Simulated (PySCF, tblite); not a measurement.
Isomers of C5H13NOSi2. Level: GFN2-xTB in tblite, geometry and Hessian alike; calculated harmonic values, unscaled, isolated species. This tight-binding method is rough: wavenumbers can miss measured ones by several per cent, in bad cases by 10 to 20. Modes of hydrogen on silicon can be 10 to 20 % off. One conformer each.

Electronic energies: PBE0/pcSseg-1 single points on the GFN2-xTB geometries (PySCF, gas phase).

| SMILES | electronic energy, lowest = 0 (kcal/mol) |
| --- | --- |
| C[Si@@H]([SiH3])COCCC#N | 34.5 |
| C[SiH2]NC(=O)C/C=C\[SiH3] | 0.0 |
| C#C[Si@](N)([SiH3])CCOC | 42.2 |

Problem. How do GFN2-xTB zero-point energies change the relative energies?

Solution. 
```csv
SMILES,ZPE (kcal/mol),of it from modes above 1550 cm⁻¹,electronic (kcal/mol),"with ZPE, lowest = 0 (kcal/mol)",lowest mode (cm⁻¹),rings
C[SiH2]NC(=O)C/C=C\[SiH3],101.7,56.1,0.0,0.0,11,0
C[Si@@H]([SiH3])COCCC#N,102.5,54.1,34.5,35.3,17,0
C#C[Si@](N)([SiH3])CCOC,103.8,56.7,42.2,44.3,18,0
```

The zero-point energies span 2.1 kcal/mol, from `C[SiH2]NC(=O)C/C=C\[SiH3]` to `C#C[Si@](N)([SiH3])CCOC`. The order is unchanged.

Problem. And how do the electronic energies of GFN2-xTB itself compare?

Solution. `C[SiH2]NC(=O)C/C=C\[SiH3]` 0.0; `C[Si@@H]([SiH3])COCCC#N` 47.5; `C#C[Si@](N)([SiH3])CCOC` 56.9 kcal/mol, lowest = 0. Against the energies above, taken from the same isomer `C[SiH2]NC(=O)C/C=C\[SiH3]`, the largest difference is 14.7 kcal/mol.

Wall-clock times with 22 atoms in the input: PBE0/pcSseg-1 NMR shielding in PySCF (3 runs), 59 s to 2 min each. They ran on one thread of Arm Neoverse N1 or Arm Neoverse V1. Each time covers all that its run computed. The hosts were shared, so the times are rough.
